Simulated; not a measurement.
`C[SiH2]N[SiH](O)O` + `O[SiH2]S[SiH2]F` → `O[SiH2]S[SiH](O)O` + `C[SiH2]N[SiH2]F`  (redistribution)

Computed with an electronic-structure code on PBE0-D4/def2-TZVP structures; ΔE is electronic, products minus reactants. CBS: MP2 limit from def2 TZ/QZ plus the TZ coupled-cluster correction, frozen cores. Functionals use def2-TZVPP. B3LYP here is the variant with VWN-RPA as its local correlation; programs differ in this. One conformer a species, not always the lowest.

`C[SiH2]N[SiH](O)O`:

Z-matrix (Å, degrees):
```
C
Si 1 1.866
H 1 1.093 2 110.5
H 1 1.093 2 111.1 3 120.2
H 1 1.093 2 111.0 3 -119.5
N 2 1.732 1 112.0 3 179.0
H 2 1.491 1 108.3 3 56.7
H 2 1.486 1 110.5 3 -62.3
Si 6 1.706 2 129.7 1 124.0
H 6 1.013 2 115.3 1 -64.4
O 9 1.647 6 113.9 2 -126.3
O 9 1.637 6 109.6 2 117.9
H 9 1.481 6 106.5 2 -4.2
H 11 0.958 9 117.3 6 61.0
H 12 0.959 9 116.0 6 148.5
```

`O[SiH2]S[SiH2]F`:

```xyz
10

O    -1.946    0.506   -0.860
Si   -1.221   -0.737   -0.076
S     0.806   -1.048   -0.699
Si    1.696    0.541    0.384
F     2.086    0.072    1.859
H    -1.964    0.485   -1.818
H    -1.274   -0.376    1.356
H    -1.885   -2.034   -0.354
H     2.946    0.913   -0.312
H     0.756    1.676    0.520
```

`O[SiH2]S[SiH](O)O`:

Cartesian coordinates in Å:
```
O -1.005 -0.029 -2.067
Si -1.647 0.749 -0.781
S -0.125 1.480 0.555
Si 0.765 -0.416 0.930
O 1.249 -1.150 -0.461
O 2.076 -0.188 1.877
H -0.313 -0.668 -1.856
H -2.544 -0.142 -0.002
H -2.371 1.939 -1.275
H -0.216 -1.358 1.502
H 2.038 -0.791 -0.875
H 2.095 0.576 2.455
```

`C[SiH2]N[SiH2]F`:

Cartesian coordinates in Å:
```
C -0.343 0.716 -1.987
Si 0.714 0.679 -0.452
N -0.180 0.244 0.973
Si -0.157 -1.235 1.820
F -1.160 -2.318 1.194
H -0.794 -0.262 -2.170
H -1.148 1.450 -1.893
H 0.257 0.988 -2.860
H 1.332 2.019 -0.256
H 1.785 -0.344 -0.579
H -0.885 0.904 1.272
H -0.614 -1.013 3.211
H 1.195 -1.826 1.730
```

**Question.** Is it downhill or uphill in electronic energy at CCSD(T)/CBS, and by how much? (Estimate.)

**Answer.** Computed: Downhill: ΔE = -0.09 eV.

**Question.** What do these levels give: PBE-D4, PBE0-D4, B3LYP-D4, ωB97X-V, ωB97M-V, B2PLYP, HF/def2-TZVPP, SCS-MP2/def2-TZVPP, MP2/def2-QZVPP, SCS-MP2/def2-QZVPP, MP2/CBS(def2), CCSD/CBS(def2)? (Best estimate.)

**Answer.** The program gave: PBE-D4 -0.13, PBE0-D4 -0.11, B3LYP-D4 -0.12, ωB97X-V -0.11, ωB97M-V -0.11, B2PLYP -0.09, HF/def2-TZVPP -0.02, SCS-MP2/def2-TZVPP -0.09, MP2/def2-QZVPP -0.11, SCS-MP2/def2-QZVPP -0.09, MP2/CBS(def2) -0.11, CCSD/CBS(def2) -0.08 eV.

Largest T1 diagnostic among the species: 0.012.

The D4 term adds −0.04 eV with B3LYP and −0.02 eV with PBE0; it sums over pairs of atoms, weighted by their polarisabilities, and B3LYP, whose exchange is more repulsive, gets the larger term. In def2-TZVPP, CCSD(T) changes the Hartree–Fock value by −0.08 eV (the triples alone add −0.02 eV) and MP2 changes it by −0.09 eV.

Wall times of runs on species here (10 to 15 atoms): PBE-D4/def2-TZVPP single point (4 runs), 2.7 to 14 s each on 2 to 4 threads, plus one NVIDIA H100 GPU for 2 of the runs; B3LYP-D4/def2-TZVPP single point (4 runs), 5 to 11 s each on 2 to 4 threads, plus one NVIDIA H100 GPU for 2 of the runs; wB97X-V/def2-TZVPP single point (4 runs), 6.5 to 11 s each on 2 to 4 threads, plus one NVIDIA H100 GPU for 2 of the runs; wB97M-V/def2-TZVPP single point (4 runs), 9.5 to 16 s each on 2 to 4 threads, plus one NVIDIA H100 GPU for 2 of the runs; PBE0-D4/def2-TZVP relaxation (4 runs), 41 to 74 s each on 2 to 4 threads, plus one NVIDIA H100 GPU for 2 of the runs; PBE0-D4/def2-TZVP vibrational analysis, 2.3 min on 4 threads. They ran on AMD EPYC 7R13 or Arm Neoverse V1. The hosts and some GPUs were shared, and the program was a development build.
